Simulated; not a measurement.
Task: The mean radii <r> (bohr) of the occupied orbitals of an atom or ion are listed with their occupations. Calculated with a radial shooting solver on a logarithmic mesh with Libxc functionals: scalar-relativistic Kohn-Sham, LDA (Slater exchange, Perdew-Wang correlation), spin-polarised, spherical densities, point nucleus.

| orbital | occ. | <r> |
|---|---|---|
| 1s down | 1 | 0.01409 |
| 1s up | 1 | 0.01409 |
| 2s up | 1 | 0.05921 |
| 2s down | 1 | 0.05921 |
| 2p up | 3 | 0.05488 |
| 2p down | 3 | 0.05488 |
| 3s up | 1 | 0.1528 |
| 3s down | 1 | 0.1528 |
| 3p up | 3 | 0.1566 |
| 3p down | 3 | 0.1566 |
| 3d up | 5 | 0.1422 |
| 3d down | 5 | 0.1422 |
| 4s up | 1 | 0.3318 |
| 4s down | 1 | 0.3318 |
| 4p up | 3 | 0.3567 |
| 4p down | 3 | 0.3567 |
| 4d up | 5 | 0.3709 |
| 4d down | 5 | 0.3709 |
| 4f up | 7 | 0.3703 |
| 4f down | 7 | 0.3703 |
| 5s up | 1 | 0.6972 |
| 5s down | 1 | 0.6969 |
| 5p up | 3 | 0.7858 |
| 5p down | 3 | 0.7853 |
| 5d up | 5 | 0.9328 |
| 5d down | 5 | 0.9320 |
| 6s up | 1 | 1.539 |
| 6s down | 1 | 1.541 |
| 6p up | 3 | 1.867 |
| 6p down | 3 | 1.871 |
| 5f up | 1 | 1.571 |

Name the element and its charge. Open shells, if any, are filled with parallel spins first.

Result: Z = 90, thorium, charge +3: Th3+ in [Rn] 5f1. The 1s radius gives Z: for a bare nucleus <r> = (2 gamma + 1)/(2Z) with gamma = sqrt(1 - (Z/c)^2), 0.01393 bohr for Z = 90, and screening makes it slightly larger (0.01409 here). The occupations add up to 87, and the charge is Z minus that.

Timing: the calculation behind this took 0.38 s of wall time on one thread of Arm Neoverse V2. The host was shared with other jobs.
